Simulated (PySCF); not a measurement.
CH6ClInO (SMILES CO.[Cl][InH2]), singlet, at a GFN2-xTB geometry (such geometries of metal compounds can be far from the true shape) (all electrons, no relativity), with bond 9-5 at 1.8 times its length; CASSCF(2,2)/STO-3G run with PySCF.

The PySCF input:
```python
from pyscf import gto, scf, mcscf
import numpy

mol = gto.M(
    atom='''
In    0.73893753   -0.00637565    0.18461598
H     0.84035069    0.66804103    1.73379215
H     1.92729447    0.24151157   -0.99624454
Cl   -0.71206547   -1.76669623   -0.12873238
C    -2.03376252    1.72527408   -0.03659461
O    -0.82829906    1.56386235   -0.77667124
H    -2.64273662    2.51715147   -0.48081073
H    -1.74429786    2.01126192    0.97435088
H    -3.05791315    0.04672159    0.04319512
H    -1.05173407    1.25298883   -1.66361612
''',
    basis='sto-3g',
    verbose=4,
)

mf = scf.RHF(mol)
mf.kernel()
mc = mcscf.CASSCF(mf, 2, 2)
mc.fix_spin_(ss=0.0)
mc.kernel()
occ = numpy.linalg.eigvalsh(mc.fcisolver.make_rdm1(mc.ci, mc.ncas, mc.nelecas))[::-1]
ss = mc.fcisolver.spin_square(mc.ci, mc.ncas, mc.nelecas)[0]
print('natural occupations', occ.round(4), ' <S^2>', round(ss, 4))
```

The log (banner, timings and long lists left out):

```
PySCF version 2.14.0

[INPUT] verbose = 4
[INPUT] num. atoms = 10
[INPUT] num. electrons = 86
[INPUT] charge = 0
[INPUT] spin (= nelec alpha-beta = 2S) = 0
[INPUT] symmetry False subgroup None
[INPUT] Mole.unit = angstrom
[INPUT] Symbol           X                Y                Z      unit          X                Y                Z       unit  Magmom
[...]
nuclear repulsion = 479.627967537781
number of shells = 28
number of NR pGTOs = 156
number of NR cGTOs = 52
basis = sto-3g
ecp = {}

******** <class 'pyscf.scf.hf.RHF'> ********
method = RHF
initial guess = minao
damping factor = 0
level_shift factor = 0
DIIS = <class 'pyscf.scf.diis.CDIIS'>
diis_start_cycle = 1
diis_space = 8
diis_damp = 0
SCF conv_tol = 1e-09
SCF conv_tol_grad = None
SCF max_cycles = 50
direct_scf = True
direct_scf_tol = 1e-13
Set gradient conv threshold to 3.16228e-05
Initial guess from minao.
init E= -6236.11150758468
[...]
cycle= 1 E= -6251.9778713477  delta_E= -15.9  |g|= 0.482  |ddm|= 3.48
[...]
cycle= 2 E= -6252.07021462005  delta_E= -0.0923  |g|= 0.149  |ddm|= 0.883
[...]
cycle= 3 E= -6252.07883228754  delta_E= -0.00862  |g|= 0.0468  |ddm|= 0.255
[...]
cycle= 4 E= -6252.07994004275  delta_E= -0.00111  |g|= 0.0106  |ddm|= 0.0857
[...]
cycle= 5 E= -6252.08002274623  delta_E= -8.27e-05  |g|= 0.00323  |ddm|= 0.0289
[...]
cycle= 6 E= -6252.08002902842  delta_E= -6.28e-06  |g|= 0.000828  |ddm|= 0.0069
[...]
cycle= 7 E= -6252.08002962822  delta_E= -6e-07  |g|= 0.000103  |ddm|= 0.0027
[...]
cycle= 8 E= -6252.08002963721  delta_E= -8.99e-09  |g|= 1.76e-05  |ddm|= 0.000312
[...]
cycle= 9 E= -6252.08002963746  delta_E= -2.54e-10  |g|= 2.96e-06  |ddm|= 5.31e-05
[...]
Extra cycle  E= -6252.08002963748  delta_E= -1.73e-11  |g|= 1.21e-06  |ddm|= 6.48e-06
converged SCF energy = -6252.08002963748

******** <class 'pyscf.mcscf.mc1step.CASSCF'> ********
CAS (1e+1e, 2o), ncore = 42, nvir = 8
max_cycle_macro = 50
max_cycle_micro = 4
conv_tol = 1e-07
conv_tol_grad = None
orbital rotation max_stepsize = 0.02
orbital rotation threshold for CI restart = 0.01
augmented hessian ah_max_cycle = 30
augmented hessian ah_conv_tol = 1e-12
augmented hessian ah_linear dependence = 1e-14
augmented hessian ah_level shift = 1e-08
augmented hessian ah_start_tol = 2.5
augmented hessian ah_start_cycle = 3
augmented hessian ah_grad_trust_region = 3
kf_trust_region = 3
kf_interval = 4
ci_response_space = 4
ci_grad_trust_region = 3
with_dep4 0
natorb = False
canonicalization = True
sorting_mo_energy = False
ao2mo_level = 2
internal_rotation = False
******** <class 'pyscf.fci.addons.SpinPenaltyFCISolver'> ********
max. cycles = 50
conv_tol = 1e-08
davidson only = True
linear dependence = 1e-12
level shift = 0.001
max iter space = 12
nroots = 1
pspace_size = 400
spin = None
CASCI E = -6252.08005697331  S^2 = 0.0000000
Set conv_tol_grad to 0.000316228
macro iter   1 ( 12 JK    3 micro), CASSCF E = -6252.08027310448  dE = -2.16131165e-04  S^2 = 0.0000000
               |grad[o]|=0.000333  |grad[c]|=0.00534  |ddm|=0.000666  |maxRot[o]|=0.0684
macro iter   2 (  7 JK    2 micro), CASSCF E = -6252.08078105044  dE = -5.07945960e-04  S^2 = 0.0000000
               |grad[o]|=0.00196  |grad[c]|=0.00262  |ddm|=0.00162  |maxRot[o]|=0.0699
macro iter   3 ( 21 JK    4 micro), CASSCF E = -6252.09618652498  dE = -1.54054745e-02  S^2 = 0.0000000
               |grad[o]|=0.00423  |grad[c]|=0.0288  |ddm|=0.0326  |maxRot[o]|=0.311
macro iter   4 ( 21 JK    4 micro), CASSCF E = -6252.14117273990  dE = -4.49862149e-02  S^2 = 0.0000000
               |grad[o]|=0.0406  |grad[c]|=0.0349  |ddm|=0.187  |maxRot[o]|=0.312
macro iter   5 ( 18 JK    4 micro), CASSCF E = -6252.16378567213  dE = -2.26129322e-02  S^2 = 0.0000000
               |grad[o]|=0.0602  |grad[c]|=0.0304  |ddm|=0.0859  |maxRot[o]|=0.218
macro iter   6 ( 12 JK    4 micro), CASSCF E = -6252.16724573289  dE = -3.46006077e-03  S^2 = 0.0000000
               |grad[o]|=0.025  |grad[c]|=0.00646  |ddm|=0.00396  |maxRot[o]|=0.101
macro iter   7 (  5 JK    2 micro), CASSCF E = -6252.16727829150  dE = -3.25586097e-05  S^2 = 0.0000000
               |grad[o]|=0.00246  |grad[c]|=7.22e-05  |ddm|=8.88e-05  |maxRot[o]|=0.00936
macro iter   8 (  3 JK    1 micro), CASSCF E = -6252.16727829265  dE = -1.15051080e-09  S^2 = 0.0000000
               |grad[o]|=3.8e-05  |grad[c]|=2.17e-06  |ddm|=4.64e-06  |maxRot[o]|=2.56e-05
1-step CASSCF converged in   8 macro ( 99 JK  24 micro) steps
CASSCF canonicalization
Density matrix diagonal elements [1.71405995 0.28594005]
CASSCF energy = -6252.16727829265
CASCI E = -6252.16727829265  E(CI) = -1.29065607345910  S^2 = 0.0000000
natural occupations [1.7143 0.2857]  <S^2> 0.0
```
